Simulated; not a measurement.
A search over several starts for the lowest SCF solution of CHCuOS⁺, that is Cu(CO)(SH) with one electron fewer at the given spin, in a small basis.

```yaml
crystal:
  periodic: [false, false, false]
  atoms:
    - {symbol: Cu, position_ang: [0.243741, 0.098698, -0.077340]}
    - {symbol: C, position_ang: [0.230138, 0.104461, 1.710582]}
    - {symbol: O, position_ang: [0.207526, 0.102577, 2.851182]}
    - {symbol: S, position_ang: [0.285552, 0.103361, -2.206300]}
    - {symbol: H, position_ang: [-0.966957, -0.409097, -2.278134]}
basis:
  gaussian: {orbitals: def2-SVP}
total_charge: 1
magnetization: {spin_polarized: true, initial_magnetization: 1}
hamiltonian: {xc: pbe0, dispersion: d4}
output: {orbitals: {seedname: orbitals}}
```

```sh
$ dft run in.yaml --threads 4 --pin off --events-out ev --progress --plain --max-ram 3916MiB
```

It prints (some lines left out):

```
Functional definition: PBE0
832 factors; integrals over basis functions are off by at most 1.3e-3 eV
mean field evaluation 1: about -58530.0984 eV, gradient 6.3e1 eV
mean field evaluation 2: about -57842.2012 eV, gradient 3.4e2 eV
mean field evaluation 4: about -58537.9349 eV, gradient 3.8e1 eV
mean field evaluation 8: about -58542.8362 eV, gradient 8.9e-1 eV
mean field evaluation 16: about -58543.0160 eV, gradient 2.2e-3 eV
mean field -58543.01600917 eV, -2151.4161564556 hartree, gradient 4.3e-5 eV, S^2 0.753989; 2 other end points of the search recorded, 0 dependent functions left out
reference -58543.01604234 eV, -2151.4161576746 hartree; 30, 29 occupied and 52, 53 virtual orbitals, 832 factors
Total energy: -58543.09525953 eV, -2151.4190688525 hartree
```

It took 1.7 s on 4 threads of Arm Neoverse V2 on a shared host.
